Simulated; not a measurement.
CH7FGeSi can be A, `F[CH]([SiH3])[GeH3]`, or B, `C[SiH2][GeH2][F]`.

Isolated molecules relaxed with PBE0-D4/def2-TZVP; ΔE leaves out vibrations. CBS: MP2 limit from def2 TZ/QZ plus the TZ coupled-cluster correction, frozen cores. DFT in def2-TZVPP. B3LYP here is the variant with VWN-RPA as its local correlation; programs differ in this. For Ge outer-core shells are correlated without core-valence functions, which leaves a few kJ/mol of doubt a bond. Scalar relativity is left out up to krypton. Each species was taken in one conformer, which may not be the lowest.

(1) Which is lower in electronic energy at CCSD(T)/CBS, and by how much? (An estimate is asked.)

(2) Give E(B) − E(A) in kcal/mol with CCSD(T)/def2-TZVPP, r2SCAN-D4, PBE-D4, B3LYP, B3LYP-D4, ωB97M-V, B2PLYP. (An estimate is asked.)

Largest T1 diagnostic: 0.012.

## Answers

(1) Computed: B, by 48.8 kcal/mol.

(2) The program gave: CCSD(T)/def2-TZVPP -48.4, r2SCAN-D4 -49.8, PBE-D4 -48.6, B3LYP -49.2, B3LYP-D4 -48.7, ωB97M-V -48.3, B2PLYP -49.7. None reverses the order clearly.

From PBE to PBE0 (25 % exact exchange), in def2-TZVPP and without D4, E(B) − E(A) moves by −0.9 kcal/mol.

Wall-clock times of runs on species here (11 atoms): PBE-D4/def2-TZVPP single point (2 runs), 2.3 to 2.7 s each; CCSD(T)/def2-TZVPP single point (2 runs), 2.6 to 3.6 min each. They ran on 4 threads of Arm Neoverse V1 or Arm Neoverse V2. The hosts were shared, so the times are rough. The program was a development build.
